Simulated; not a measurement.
Neutral roentgenium inside a hard spherical wall (all orbitals vanish at R), configuration held at [Rn] 5f14 6d10 7s1 and not refilled when levels cross. All-electron calculation, scalar-relativistic Kohn-Sham, LDA (Slater exchange, Perdew-Wang correlation), spin-polarised, spherical densities, finite nucleus; open shells are filled with parallel spins first (spin-orbit coupling, left out, can overturn this in heavy ions); Fermi nuclear charge, rms radius 6.05 fm (estimated from 0.836 A^(1/3) + 0.57 fm). Program: a radial shooting solver on a logarithmic mesh with Libxc functionals. Eigenvalues in eV for spin up, with the zero of energy where the potential of the charges vanishes at infinity; a dash marks a level that is unbound or too diffuse for the functional's potential to be trusted. A positive occupied level is held by the wall or, in an anion where self-interaction has pushed it up, behind a barrier. The pressure on the wall is -dE/dV.

R (bohr)  E (hartree)  kinetic (hartree)    e(5f)    e(6p)   e(7s)   e(6d)  e(7p, empty)  e(7d, empty)  pressure (GPa)
free      -45759.5575          60047.681  -63.305  -56.493  -8.843  -6.763        -1.026             -               0
20        -45759.5575          60047.681  -63.305  -56.493  -8.843  -6.763        -1.025         0.986        < 0.0001
5         -45759.4815          60048.223  -61.387  -54.679  -7.181  -5.146         3.597        16.530            11.2
3.5       -45758.6572          60052.454  -52.649  -46.852   2.353   2.454        20.702        47.637             302
3         -45757.3141          60058.533  -44.299  -39.688  13.887  10.407        39.428        76.142            1110
2.5       -45753.4085          60075.359  -28.405  -26.053  41.283  27.373        80.738        132.57            4940
2         -45739.7908          60131.436    5.426    5.949  116.94  70.199        183.85        260.43           29500

Timing: 7 timed runs behind this took 0.42 to 0.5 s of wall time each (median 0.43 s), on one thread (processor not recorded).
